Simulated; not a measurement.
System: C$_{3}$H$_{5}$FO$_{2}$, charge 0, multiplicity 1. 
Geometry from a B3LYP-D3(BJ)/def2-TZVP optimisation:
```xyz
11

C     -1.3902    -0.6484     1.0057
C     -0.6170     0.4273     0.2648
F     -1.2563     0.7190    -0.9326
C      0.8218    -0.0055     0.0310
O      1.6172    -0.0944     0.9295
O      1.0969    -0.3001    -1.2475
H     -1.4427    -1.5569     0.4048
H     -0.8979    -0.8733     1.9511
H     -2.4021    -0.2972     1.2039
H     -0.5772     1.3496     0.8488
H      2.0267    -0.5779    -1.2792
```
Charge 0, spin multiplicity 1.

Quantity: atomisation energy (electronic, to ground-state atoms), in kcal/mol. Correlated levels leave the core frozen unless marked. UHF or UKS for open shells. No spin-orbit coupling. Non-relativistic. The coupled-cluster limit lacks core correlation, which all-electron functionals hold. Basis-set limits of correlation are two-point, X^-3; Hartree-Fock from the larger set. [CCSD(T)-MP2]/basis is that difference in the basis named.

```csv
level,program,atomisation energy (kcal/mol),minus last row
HF/cc-pVTZ,unnamed code,773.4,-329.7
PBE/def2-TZVPD,unnamed code,1137.3,34.2
r2SCAN-D4/def2-TZVPD,unnamed code + dftd4,1107.7,4.6
B97M-V/def2-TZVPD,unnamed code,1101.0,-2.1
B3LYP-D4/def2-TZVPD,unnamed code + dftd4,1099.3,-3.8
r2SCANh/def2-TZVPD,unnamed code,1095.5,-7.6
CAM-B3LYP/def2-TZVPD,unnamed code,1103.6,0.5
MP2/STO-3G,unnamed code,968.0,-135.1
MP2/cc-pVTZ,unnamed code,1104.0,0.9
"RI-MP2/CBS(cc-pVTZ,cc-pVQZ)+[CCSD(T)-MP2]/cc-pVTZ",unnamed code,1103.1,0.0
```
